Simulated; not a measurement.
The astatine ion At3+, 82 electrons, occupied as [Hg] 6p2. Method: scalar-relativistic Kohn-Sham, exchange-only LDA, spin-unpolarised, spherical densities, finite nucleus; Fermi nuclear charge, rms radius 5.5391 fm; computed with a radial shooting solver on a logarithmic mesh with Libxc functionals.

Local quantities along the radius. ELF = 1/(1 + alpha^2) is the electron localisation function; alpha = (tau - tau_W)/tau_unif compares the Pauli kinetic energy density with that of the uniform gas; -r V(r) is the screened charge that the Kohn-Sham potential presents (atomic units); s = |grad rho|/(2 (3 pi^2)^(1/3) rho^(4/3)) is the reduced gradient. tau is taken from the large components.

| r (bohr) | ELF | alpha | -r V(r) | s |
|---|---|---|---|---|
| 0.001079 | 0.999 | 0.02267 | 84.39 | 0.8831 |
| 0.001246 | 0.999 | 0.02393 | 84.29 | 0.8267 |
| 0.001451 | 0.999 | 0.02557 | 84.17 | 0.7758 |
| 0.001689 | 0.999 | 0.02763 | 84.03 | 0.7331 |
| 0.001951 | 0.999 | 0.03007 | 83.88 | 0.6997 |
| 0.002271 | 0.999 | 0.03333 | 83.70 | 0.6712 |
| 0.002644 | 0.999 | 0.03753 | 83.48 | 0.6494 |
| 0.003053 | 0.998 | 0.04269 | 83.25 | 0.6345 |
| 0.003555 | 0.998 | 0.04987 | 82.96 | 0.6248 |
| 0.004105 | 0.997 | 0.05901 | 82.65 | 0.6211 |
| 0.004779 | 0.995 | 0.07223 | 82.28 | 0.6230 |
| 0.005564 | 0.992 | 0.09096 | 81.85 | 0.6309 |
| 0.006425 | 0.987 | 0.1165 | 81.38 | 0.6438 |
| 0.00748 | 0.976 | 0.1562 | 80.83 | 0.6629 |
| 0.008708 | 0.955 | 0.2170 | 80.19 | 0.6863 |
| 0.01006 | 0.915 | 0.3052 | 79.51 | 0.7099 |
| 0.01171 | 0.833 | 0.4481 | 78.71 | 0.7305 |
| 0.01363 | 0.695 | 0.6620 | 77.80 | 0.7354 |
| 0.01574 | 0.535 | 0.9325 | 76.83 | 0.7100 |
| 0.01832 | 0.397 | 1.233 | 75.69 | 0.6359 |
| 0.02133 | 0.336 | 1.406 | 74.41 | 0.5163 |
| 0.02464 | 0.357 | 1.342 | 73.06 | 0.3950 |
| 0.02868 | 0.455 | 1.094 | 71.49 | 0.3066 |
| 0.03339 | 0.592 | 0.8305 | 69.75 | 0.2805 |
| 0.03856 | 0.695 | 0.6618 | 67.94 | 0.3037 |
| 0.04489 | 0.742 | 0.5901 | 65.84 | 0.3583 |
| 0.05226 | 0.714 | 0.6334 | 63.56 | 0.4234 |
| 0.06036 | 0.608 | 0.8032 | 61.23 | 0.4701 |
| 0.07026 | 0.446 | 1.115 | 58.58 | 0.4613 |
| 0.08115 | 0.353 | 1.352 | 55.90 | 0.3699 |
| 0.09447 | 0.393 | 1.242 | 52.90 | 0.2477 |
| 0.11 | 0.546 | 0.9126 | 49.74 | 0.2074 |
| 0.127 | 0.675 | 0.6934 | 46.61 | 0.2563 |
| 0.1479 | 0.707 | 0.6439 | 43.20 | 0.3569 |
| 0.1721 | 0.596 | 0.8229 | 39.72 | 0.4578 |
| 0.1988 | 0.387 | 1.258 | 36.38 | 0.4662 |
| 0.2314 | 0.294 | 1.550 | 32.81 | 0.3024 |
| 0.2694 | 0.434 | 1.143 | 29.27 | 0.1599 |
| 0.3111 | 0.633 | 0.7614 | 25.97 | 0.1858 |
| 0.3622 | 0.717 | 0.6283 | 22.65 | 0.2991 |
| 0.4217 | 0.669 | 0.7029 | 19.61 | 0.4373 |
| 0.487 | 0.512 | 0.9769 | 17.02 | 0.5474 |
| 0.5669 | 0.338 | 1.398 | 14.59 | 0.5447 |
| 0.66 | 0.347 | 1.373 | 12.44 | 0.4084 |
| 0.7622 | 0.518 | 0.9648 | 10.63 | 0.3474 |
| 0.8874 | 0.654 | 0.7272 | 8.972 | 0.4103 |
| 1.033 | 0.646 | 0.7397 | 7.570 | 0.5302 |
| 1.193 | 0.550 | 0.9048 | 6.489 | 0.6492 |
| 1.389 | 0.430 | 1.151 | 5.595 | 0.7462 |
| 1.604 | 0.375 | 1.290 | 4.954 | 0.8035 |
| 1.867 | 0.400 | 1.225 | 4.455 | 0.8774 |
| 2.174 | 0.465 | 1.073 | 4.097 | 1.045 |
| 2.511 | 0.487 | 1.026 | 3.847 | 1.352 |
| 2.923 | 0.411 | 1.197 | 3.644 | 1.921 |
| 3.402 | 0.242 | 1.771 | 3.479 | 2.937 |
| 3.929 | 0.092 | 3.142 | 3.346 | 4.711 |
| 4.574 | 0.020 | 7.036 | 3.228 | 8.447 |
| 5.325 | 0.003 | 19.53 | 3.136 | 16.78 |
| 6.15 | 0.000 | 64.21 | 3.074 | 35.90 |

On this mesh the ELF has minima near r = 0.021, 0.081, 0.23, 0.57, 1.6 bohr, which separate the shells, and maxima near 0.045 (0.74), 0.15 (0.71), 0.36 (0.72), 0.89 (0.65), 2.5 (0.49).

The calculation behind this took 0.19 s of wall time on one thread (processor not recorded).
